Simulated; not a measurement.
The numbers below are computed, except where a source is named.
Correlation energies from several functionals, in hartree. Species: Ag11+ [Kr]; Ti4+ [Ar]; Se30+ [He] 2s2; Dy43+ [Ar] 3d5. Level of theory: non-relativistic Kohn-Sham, LDA (Slater exchange, Perdew-Wang correlation), spin-polarised, spherical densities, point nucleus (a radial shooting solver on a logarithmic mesh with Libxc functionals). Every spin shell is full or empty, so the densities are truly spherical. Functionals are evaluated on that one density, not self-consistently.

functional    Ag11+      Ti4+     Se30+    Dy43+
PW92        -3.7395   -1.5852  -0.47642  -2.8296
PZ          -3.7403   -1.5823  -0.47749  -2.8217
Wigner      -1.9630  -0.95739  -0.22127  -1.1925
Chachiyo    -3.6964   -1.5597  -0.47265  -2.7939
PBE         -1.9462  -0.76456  -0.11157  -1.2140
AM05        -3.4708   -1.4447  -0.41819  -2.6159
OP (B88)    -1.8635  -0.79819  -0.16808  -1.2178
revTPSS     -1.9706  -0.78379  -0.11706  -1.2291
B95         -2.4795  -0.92965  -0.20766  -1.7863

Timing: 4 timed runs behind this needed 0.08 to 0.19 s of wall time each, on one thread (processor not recorded).
